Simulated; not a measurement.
The neodymium ion Nd2+, configuration [Xe] 4f3.5 6p0.5 (fractional occupations, a model configuration).

Calculated with a radial shooting solver on a logarithmic mesh with Libxc functionals: scalar-relativistic Kohn-Sham, r2SCAN, spin-polarised, spherical densities, finite nucleus; open shells are filled with parallel spins first (spin-orbit coupling, left out, can overturn this in heavy ions); meta-GGA in the generalised Kohn-Sham scheme; Fermi nuclear charge, rms radius 4.9123 fm.

Energy parts (hartree):
part                       energy
total                  -9623.9225
kinetic                10242.5325
electron-nucleus      -23335.6053
Hartree                 3691.3908
exchange-correlation    -222.2405

Orbitals (lengths in bohr, moments of r in powers of bohr; <r^-3> diverges for s and p1/2; r(90%) holds 90 % of the orbital's charge):
orbital  occ.  eigenvalue (hartree)   <1/r>  <r^-3>  r(90%)      <r^2>
1s up       1             -1598.044   66.04       -  0.0427  0.0007602
1s down     1             -1598.043   66.04       -  0.0427  0.0007602
2s down     1             -259.7545   15.27       -   0.156    0.01203
2s up       1             -259.7538   15.27       -   0.156    0.01203
2p down     3             -232.1522   14.39    9018   0.145   0.009628
2p up       3             -232.1520   14.39    9018   0.145   0.009628
3s up       1             -57.17076   5.577       -   0.390    0.08081
3s down     1             -57.12495   5.581       -   0.390    0.08072
3p up       3             -48.41742   5.263    1842   0.396    0.08095
3p down     3             -48.37139   5.266    1845   0.395    0.08084
3d up       5             -36.27545   4.985   250.3   0.377    0.06886
3d down     5             -36.23913   4.989   250.7   0.377    0.06873
4s up       1             -12.07079   2.322       -   0.872     0.4161
4s down     1             -11.94266   2.323       -   0.871     0.4157
4p up       3              -9.18735   2.141   397.1   0.934     0.4697
4p down     3              -9.05666   2.142   397.4   0.933     0.4692
4d up       5              -5.07309   1.873   44.81    1.06     0.5781
4d down     5              -4.93888   1.874   44.83    1.06     0.5787
5s up       1              -2.16218  0.9096       -    2.08      2.365
5s down     1              -2.08835  0.8920       -    2.12      2.444
5p up       3              -1.44372  0.7808   57.40    2.42      3.146
5p down     3              -1.38908  0.7643   54.05    2.47      3.249
4f up     3.5              -0.72601   1.308   5.278    1.74      1.338
4f down     0              -0.60317   1.282   5.111    1.83      1.455
6p up     0.5              -0.39981  0.2804   7.022    6.26      21.71

The highest occupied level is 6p up at -10.880 eV. The configuration is held as typed, so some empty levels lie below it. The spin density at the nucleus is 3.05 e/bohr^3 (1s -0.03, 2s -0.07, 3s -6.38, 4s -0.72, 5s 10.25). Spin moment in Bohr magnetons: 4. The density falls to 0.001 e/bohr^3 at r = 3.99 bohr.

The calculation behind this took 0.21 s (wall time) on one thread (processor not recorded).
